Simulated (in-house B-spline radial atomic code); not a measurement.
**Ionising Ac38+ with different functionals**

Computed with an all-electron radial atomic-structure program (B-spline basis): scalar-relativistic (spin-free X2C) Hamiltonian, Fermi nucleus of rms radius 5.66974 fm, spin-polarised at highest spin, spherical fractional occupations for the functionals. The ionisation energy is the difference of two self-consistent energies, [Kr] 4d10 4f5 → [Kr] 4d10 4f4, without Breit or QED terms; ε is the level of the shell that loses the electron (its least bound occupied spin orbital). There is no spin-orbit coupling in this Hamiltonian.

Hybrids are left out here: with spherical fractional occupations of an open shell their exact exchange keeps a self-interaction that integer-occupation calculations don't have.

```csv
method,rung,ΔSCF (eV),-ε(4f) (eV)
LDA exchange-only,LDA,?,?
LDA PW92,LDA,?,?
AM05,GGA,1670.75,1636.91
BLYP,GGA,1670.34,1636.51
```

Task: What does LDA PW92 give?

Result: ΔSCF 1670.90 eV, and -ε(4f) = 1637.06 eV.

Task: What does LDA exchange-only give?

Result: ΔSCF 1668.15 eV, and -ε(4f) = 1634.33 eV.

Task: How do they compare with the NIST value?

Result: NIST lists 1680 eV ± 80 (tabulated theory, ground level to ground level). Errors run from -11.85 to -9.10 eV; all lie within about twice that uncertainty, so the table can't rank the methods.

Run times: 4 timed runs behind this took 0.21 to 0.23 s of wall time each, on one thread (processor not recorded).
